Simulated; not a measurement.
One change: `[SiH3]CCS` becomes `OCC[SiH3]`.

PBE0-D4/def2-TZVP geometries, multiplicity 1. Each molecule was computed in one conformer, which needn't be the lowest.

```csv
property,`[SiH3]CCS`
HOMO energy (B3LYP/def2-TZVPP) / eV,-6.59
HOMO energy (PBE/def2-TZVPP) / eV,-5.60
LUMO energy (ωB97M-V/def2-TZVPP) / eV,1.88
LUMO energy (PBE/def2-TZVPP) / eV,-0.66
HOMO–LUMO gap (PBE/def2-TZVPP) / eV,4.95
HOMO–LUMO gap (ωB97M-V/def2-TZVPP) / eV,10.95
```

Task: Give the same properties after the change, and the shifts. (Estimate.)

Result: The calculation gave: 
| property | `OCC[SiH3]` | shift |
| --- | --- | --- |
| HOMO energy (B3LYP/def2-TZVPP) / eV | -7.70 | -1.11 |
| HOMO energy (PBE/def2-TZVPP) / eV | -6.26 | -0.66 |
| LUMO energy (ωB97M-V/def2-TZVPP) / eV | 2.17 | 0.29 |
| LUMO energy (PBE/def2-TZVPP) / eV | -0.14 | 0.52 |
| HOMO–LUMO gap (PBE/def2-TZVPP) / eV | 6.12 | 1.17 |
| HOMO–LUMO gap (ωB97M-V/def2-TZVPP) / eV | 12.57 | 1.62 |

With PBE0 the HOMO falls by 1.10 eV and the LUMO rises by 0.44 eV, so the gap widens by about 1.54 eV. PBE moves the HOMO by -0.66 eV and ωB97M-V by -1.33 eV.

Positive LUMOs are unbound, so they and the gaps depend on the basis.

B3LYP here is the variant with VWN-RPA as its local correlation; programs differ in this.

Wall times of runs on species here (12 atoms): PBE0-D4/def2-TZVPP single point (2 runs), 2 to 2.4 s each; B97M-V/def2-TZVPP single point (2 runs), 7 s each; PBE0-D4/def2-TZVP relaxation (2 runs), 12 to 16 s each; PBE0-D4/def2-TZVP vibrational analysis (2 runs), 92 s to 1.9 min each. They ran on 4 threads of Arm Neoverse V2. The hosts were shared, so the times are rough. The program was a development build.
